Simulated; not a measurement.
The numbers below are computed, except where a source is named.
Problem. These are the eigenvalues of the occupied orbitals of an atom or ion with whole-number occupations (eV). Level of theory: scalar-relativistic Kohn-Sham, AM05, spin-polarised, spherical densities, point nucleus (a radial shooting solver on a logarithmic mesh with Libxc functionals).

| orbital | eigenvalue |
|---|---|
| 1s up | -220103.8 |
| 1s down | -220103.8 |
| 2s up | -45934.00 |
| 2s down | -45933.99 |
| 2p up | -32798.00 |
| 2p down | -32798.00 |
| 3s up | -12440.43 |
| 3s down | -12440.42 |
| 3p up | -8970.155 |
| 3p down | -8970.148 |
| 3d up | -7157.466 |
| 3d down | -7157.460 |
| 4s up | -3645.394 |
| 4s down | -3645.386 |
| 4p up | -2529.717 |
| 4p down | -2529.708 |
| 4d up | -1842.043 |
| 4d down | -1842.034 |
| 4f up | -1227.682 |
| 4f down | -1227.674 |
| 5s up | -1000.253 |
| 5s down | -1000.238 |
| 5p up | -624.9678 |
| 5p down | -624.9527 |
| 5d up | -369.7592 |
| 5d down | -369.7404 |
| 6s up | -210.3402 |
| 6s down | -210.3028 |
| 5f up | -139.7359 |
| 5f down | -139.7117 |
| 6p up | -102.9435 |
| 6p down | -102.9098 |
| 6d up | -31.1035 |
| 6d down | -30.9912 |
| 7s up | -25.4540 |
| 7s down | -25.1042 |
| 7p up | -6.3711 |
| 7p down | -5.8276 |

Which element is it, and in what charge state? The configuration may be excited. Open shells, if any, are filled with parallel spins first.

Solution. Z = 117, tennessine, charge 0: Ts in [Rn] 5f14 6d10 7s2 7p5. The list shows which subshells hold electrons but not how many an open one holds; the 1s level, -8088.7 hartree, gives Z - s = 127.2 by -(Z - s)^2/2, which with screening and relativity narrows Z to a few neighbours, and the depths of the outer levels then fix element, charge and occupations together.

Timing: the calculation behind this needed 0.57 s (wall time) on one thread (processor not recorded).
